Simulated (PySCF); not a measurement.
C2H7CuOS: core ionisation energies

Compound: Cu(SMe2)(OH), C2H7CuOS (singlet state).
Geometry (PBE0-D3(BJ)/def2-SVP, Å), atoms numbered from 1 in this order:
```xyz
12
C2H7CuOS angstrom
Cu     0.4175   -0.7940   -1.5888
S      0.3084   -0.6376    0.5787
C     -1.4269   -0.2771    0.9429
C      1.0660    0.9584    0.9712
H     -1.7873    0.5688    0.3422
H     -1.5454   -0.0683    2.0157
H     -1.9980   -1.1775    0.6813
H      0.6190    1.7628    0.3720
H      0.9542    1.1685    2.0446
H      2.1321    0.8715    0.7246
O      0.4670   -0.8288   -3.3659
H      0.9088   -1.6296   -3.6675
```

The calculation used delta-SCF UKS SCAN, pcX-2 on the ionised atom (unc-x2c-TZVPall on a metal), pcseg-1 elsewhere, spin-free X2C (PySCF). Each binding energy is the total energy of the core-ionised species, with the hole localised on one atom, minus that of the ground state; both are solved self-consistently, so orbital relaxation is included.

Give the core binding energies atom by atom.

```json
{"atom(s)": "C3/C4", "bonded to": "S and 3 H", "level": "C 1s", "binding energy (eV)": "291.77", "2p1/2 (eV)": "–", "count": "2"}
{"atom(s)": "O11", "bonded to": "H and Cu", "level": "O 1s", "binding energy (eV)": "535.47", "2p1/2 (eV)": "–", "count": "1"}
{"atom(s)": "Cu1", "bonded to": "O and S", "level": "Cu 2p3/2", "binding energy (eV)": "937.79", "2p1/2 (eV)": "958.45", "count": "1"}
{"atom(s)": "S2", "bonded to": "2 C and Cu", "level": "S 1s", "binding energy (eV)": "2478.42", "2p1/2 (eV)": "–", "count": "1"}
```

Express the binding energy of S 1s of S2 in atomic units and per mole.

2478.42 eV = 91.0803 Eh = 239131 kJ/mol.

Atoms equivalent by their bonding share one computed value, that of the first of them. Not every level is listed. 2p3/2 and 2p1/2 are the ΔSCF energy of one spin-free 2p hole plus the eigenvalues of a spin–orbit and ligand-field matrix of the shell. 2p1/2 minus 2p3/2 (ligand field included): Cu 20.65 eV. Satellites of the metal's 2p lines aren't described. Isolated species at its PBE0-D3(BJ)/def2-SVP geometry, gas phase. Metal 2p energies of this one-determinant scheme are less reliable than its 1s energies.

The PySCF run behind this (12 atoms in its input) took 42 s (wall time) on one thread of Arm Neoverse V1, with a peak memory of 0.59 GiB. The host was shared, so the time is rough.
